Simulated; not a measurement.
## Abstraction of Cl: SbCl3 + C2HCl2Si → SbCl2 + C2HCl3Si

Species: SbCl3 `[Cl][Sb]([Cl])[Cl]`, singlet; C2HCl2Si `C#C[Si](Cl)Cl`, doublet; SbCl2 `[Cl][Sb][Cl]`, doublet; C2HCl3Si `C#C[Si](Cl)(Cl)Cl`, singlet. A radical takes Cl: the energy is the difference in strength between the Sb–Cl bond broken and the Si–Cl bond made.

Shapes, held fixed at every level: PBE0-D4/def2-TZVP. Programs: an electronic-structure code. The zero-point and thermal change to 298 K, harmonic and unscaled (PBE0-D4/def2-TZVP), is +1.7 kJ/mol.

```tsv
level	kind	ΔH(298 K) (kJ/mol)	less CCSD(T)/def2-TZVPP
MP2/def2-TZVPP	perturbation theory	-149.0	-9.7
HF/def2-SVP	Hartree–Fock	-146.9	-7.6
r2SCAN-D4/def2-TZVPP	meta-GGA	-117.4	+21.9
wB97X-V/def2-TZVPP	range-separated hybrid	-136.5	+2.8
CCSD(T)/def2-SVP	coupled cluster or CI	-147.6	-8.3
CCSD/def2-TZVPP	coupled cluster or CI	-142.3	-3.0
CCSD(T)/def2-TZVPP	coupled cluster or CI	-139.3	0.0
```

The highest level, CCSD(T)/def2-TZVPP, gives ΔH(298 K) = -139.3 kJ/mol; the levels span -149.0 to -117.4. The column of differences is taken from that level and isn't an error. No measured value is set beside it here. Open shells run unrestricted. For atoms past krypton def2 sets carry core potentials with scalar relativity. Outer-core shells of Sb are correlated in most correlated rows, in sets that cover them unevenly.

Time and hardware: 20 timed runs behind this (inputs of 3 to 7 atoms) took 2.2 s to 3.2 min of wall time each (median 10 s), on 2 to 4 threads of Arm Neoverse V2 (where recorded). For example: CCSD(T)/def2-SVP single point (4 runs), 2.2 to 6 s each; CCSD(T)/def2-TZVPP single point (4 runs), 23 s to 3.2 min each. Each time covers all that its run computed. Some hosts were shared, and the program was a development build.
